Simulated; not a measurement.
Correlation energies from several functionals, in hartree. Species: Ce4+ [Xe]; Ar3+ [Ne] 3s2 3p3; Cs45+ [Ne]; Si2+ [Ne] 3s2; Ag [Kr] 4d10 5s1. Method: non-relativistic Kohn-Sham, exchange-only LDA, spin-polarised, spherical densities, point nucleus; computed with a radial shooting solver on a logarithmic mesh with Libxc functionals. Every spin shell is full or empty, so the densities are truly spherical. Functionals are evaluated on that one density, not self-consistently.

[
 {"functional": "PW92", "Ce4+": "-5.4007", "Ar3+": "-1.2290", "Cs45+": "-1.3329", "Si2+": "-0.96657", "Ag": "-4.4377"},
 {"functional": "Wigner", "Ce4+": "-2.9144", "Ar3+": "-0.71116", "Cs45+": "-0.55830", "Si2+": "-0.62316", "Ag": "-2.4899"},
 {"functional": "PBEsol", "Ce4+": "-3.4142", "Ar3+": "-0.66288", "Cs45+": "-0.53517", "Si2+": "-0.51259", "Ag": "-2.7966"},
 {"functional": "PW91", "Ce4+": "-3.2688", "Ar3+": "-0.62490", "Cs45+": "-0.55254", "Si2+": "-0.47867", "Ag": "-2.6664"},
 {"functional": "AM05", "Ce4+": "-5.0437", "Ar3+": "-1.1147", "Cs45+": "-1.2085", "Si2+": "-0.87018", "Ag": "-4.1290"},
 {"functional": "OP (B88)", "Ce4+": "-2.7617", "Ar3+": "-0.59312", "Cs45+": "-0.51584", "Si2+": "-0.47839", "Ag": "-2.2922"},
 {"functional": "TPSS", "Ce4+": "-3.0236", "Ar3+": "-0.56931", "Cs45+": "-0.44952", "Si2+": "-0.43663", "Ag": "-2.4691"},
 {"functional": "SCAN", "Ce4+": "-3.0154", "Ar3+": "-0.56399", "Cs45+": "-0.43707", "Si2+": "-0.43748", "Ag": "-2.4746"},
 {"functional": "r2SCAN", "Ce4+": "-3.0352", "Ar3+": "-0.56958", "Cs45+": "-0.44191", "Si2+": "-0.44127", "Ag": "-2.4886"},
 {"functional": "B95", "Ce4+": "-3.7455", "Ar3+": "-0.67622", "Cs45+": "-0.72630", "Si2+": "-0.51630", "Ag": "-2.9915"}
]

Cost: 5 timed runs behind this took 0.12 to 0.32 s of wall time each (median 0.17 s), on one thread (processor not recorded).
